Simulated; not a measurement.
Problem. Species: the seaborgium ion Sg0.4+. Configuration: [Xe] 4f(5/2: 6, 7/2: 7.6) 5d10 5f14 6s2 6p6 6d4 7s2 (fractional occupations, a model configuration). Method: Dirac Kohn-Sham, BLYP, spin-unpolarised, spherical densities, finite nucleus; open shells fill j = l - 1/2 first; Fermi nuclear charge, rms radius 5.97 fm (estimated from 0.836 A^(1/3) + 0.57 fm); computed with a radial shooting solver on a logarithmic mesh with Libxc functionals. Some entries of the table are withheld. Estimate them.

| orbital | occ. | eigenvalue (eV) | r(max) (bohr) |
|---|---|---|---|
| 1s1/2 | 2 | -165144.7 | 0.006081 |
| 2s1/2 | 2 | -32691.79 | 0.03845 |
| 2p1/2 | 2 | -31762.03 | 0.02596 |
| 2p3/2 | 4 | -23789.94 | 0.03692 |
| 3s1/2 | 2 | -8627.385 | 0.1098 |
| 3p1/2 | 2 | (1) | 0.1004 |
| 3p3/2 | 4 | (2) | 0.1218 |
| 3d3/2 | 4 | (3) | 0.09254 |
| 3d5/2 | 6 | (4) | 0.09793 |
| 4s1/2 | 2 | -2389.105 | 0.2430 |
| 4p1/2 | 2 | -2176.215 | 0.2376 |
| 4p3/2 | 4 | -1644.922 | 0.2772 |
| 4d3/2 | 4 | -1311.521 | (5) |
| 4d5/2 | 6 | -1220.835 | (6) |
| 4f5/2 | 6 | -782.4498 | 0.2258 |
| 4f7/2 | 7.6 | -756.3697 | 0.2302 |
| 5s1/2 | 2 | -583.3100 | 0.4879 |
| 5p1/2 | 2 | -491.3495 | 0.4946 |
| 5p3/2 | 4 | -345.5517 | 0.5710 |
| 5d3/2 | 4 | -211.1403 | 0.5961 |
| 5d5/2 | 6 | -189.8700 | 0.6189 |
| 6s1/2 | 2 | -93.9140 | 0.9968 |
| 6p1/2 | 2 | -63.9526 | 1.062 |
| 6p3/2 | 4 | -38.4607 | 1.270 |
| 5f5/2 | 6 | -36.4927 | 0.6915 |
| 5f7/2 | 8 | -32.6711 | 0.7057 |
| 7s1/2 | 2 | -9.3724 | 2.495 |
| 6d3/2 | 4 | -7.4412 | 1.652 |
| 6d5/2 | 0 | -5.9537 | 1.769 |

Solution. 
(1) 3p1/2 eigenvalue (eV): -8182.291
(2) 3p3/2 eigenvalue (eV): -6279.235
(3) 3d3/2 eigenvalue (eV): -5581.021
(4) 3d5/2 eigenvalue (eV): -5234.107
(5) 4d3/2 r(max) (bohr): 0.2633
(6) 4d5/2 r(max) (bohr): 0.2739

Timing: the calculation behind this needed 0.2 s of wall time on one thread (processor not recorded).
